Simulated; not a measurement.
Values are calculated unless marked as measured or tabulated.
Am0.5+, 94.5 electrons, occupied as [Rn] 5f7 7s(up 1, down 0.5) (fractional occupations, a model configuration). Code: a radial shooting solver on a logarithmic mesh with Libxc functionals. Model: scalar-relativistic Kohn-Sham, BLYP, spin-polarised, spherical densities, finite nucleus; open shells are filled with parallel spins first (spin-orbit coupling, left out, can overturn this in heavy ions); Fermi nuclear charge, rms radius 5.9048 fm.

Normalised radial functions P(r) = r R(r), r in bohr:

r	6s up
0.000621	0.0551
0.0008552	0.0676
0.001178	0.0820
0.001622	0.0978
0.002233	0.1138
0.0031	0.1284
0.00427	0.1368
0.00588	0.1337
0.008097	0.1115
0.01115	0.0626
0.01536	-0.0158
0.02115	-0.1125
0.02912	-0.1909
0.04011	-0.1893
0.05523	-0.0557
0.07606	0.1683
0.1056	0.2855
0.1454	0.0746
0.2002	-0.3122
0.2758	-0.3233
0.3798	0.2241
0.523	0.5742
0.7202	0.0457
0.9918	-0.7957
1.366	-1.0111
1.881	-0.6203
2.611	-0.2037
3.596	-0.0360
4.952	-0.0029
6.819	-0.0001
9.391	0.0000
12.93	0.0000

6s up: eigenvalue -54.635 eV, 5 radial nodes at r = 0.0145, 0.0601, 0.155, 0.339, 0.732 bohr, <r> = 1.38 bohr, 90 % of the charge inside 1.97 bohr.

Run time: the run behind this took 0.33 s of wall time on one thread (processor not recorded).
